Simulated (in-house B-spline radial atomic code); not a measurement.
# RPA and G0W0 on HSE06: Hs+

Configuration [Rn] 5f14 6d5 7s2, highest spin, mean-field start HSE06. Computed with a B-spline radial code for spherical atoms: all electrons, scalar-relativistic (spin-free one-electron X2C), finite nucleus, each spin shell either full or empty, empty states to l = 9 with an (l + 1/2)⁻⁴ tail; G0W0 by contour deformation at full frequency.

Without the two-electron picture change, the correlation of inner shells comes somewhat too large for so heavy an element.

Command:
```bash
python run_gw.py task.json out
```
Settings (radii: box in bohr, nucleus in fm):
```
Z                        108
electrons                107
configuration            [Rn] 5f14 6d5 7s2
hamiltonian              x2c
method                   hse06
lmax                     9
rms_radius               5.96664
spin_polarised           True
box_radius               23.78
intervals                69
ion_configuration        [Rn] 5f14 6d5 7s1
```

Cost of the run: 37 s on 1 thread of Intel(R) Xeon(R) Platinum 8488C, with other jobs on the host.

Energies (hartree):

```json
{"term": "mean-field total", "value": "-42613.35378"}
{"term": "Hartree-Fock functional on these orbitals", "value": "-42600.88704"}
{"term": "direct second order", "value": "-11.686"}
{"term": "second-order exchange", "value": "2.8227"}
{"term": "SOSEX correction", "value": "2.6605"}
```

**Question.** What is the RPA correlation energy, and what remains with SOSEX?

**Answer.** RPA gives -10.257 hartree (-2.61 eV per electron); RPA + SOSEX gives -7.5962, and the second-order doubles -8.8636 hartree (no singles). RPA lacks exchange-type terms and so overcorrelates at short range.

Quasi-particle levels (eV):

```json
{"level": "7s down", "occupied": "yes", "mean field": "-14.527", "Σx - vxc": "-1.28", "Σc": "?", "QP weight": "?", "G0W0": "?"}
{"level": "6d down", "occupied": "no", "mean field": "-11.100", "Σx - vxc": "6.41", "Σc": "-3.98", "QP weight": "0.728", "G0W0": "-8.667"}
```

G0W0 = mean field + (Σx - vxc) + Σc, with Σc (partial-wave tail included) taken at the quasi-particle energy. Only the outer levels were computed. Levels of low weight are left out.

**Question.** Where does G0W0 put 7s down?

**Answer.** At -17.975 eV, with Σc = -2.17 eV and a quasi-particle weight of 0.921. The tabulated removal energy is 18.2 ± 0.5 eV (NIST, semi-empirical); the calculation leaves out spin-orbit coupling, Breit and QED terms, and what these don't explain is the method's own error.

**Question.** What does it cost to remove one electron (to [Rn] 5f14 6d5 7s1) by differences of total energies, each species on its own start (correlation terms add to the Hartree-Fock functional)?

**Answer.** HSE06 17.452 eV, Hartree-Fock functional 15.328 eV, + RPA 17.922 eV, + RPA + SOSEX 17.453 eV, + second order 19.092 eV. Tabulated: 18.2 ± 0.5 eV (NIST, semi-empirical); the calculation leaves out spin-orbit coupling, Breit and QED terms, and what these don't explain is the method's own error.
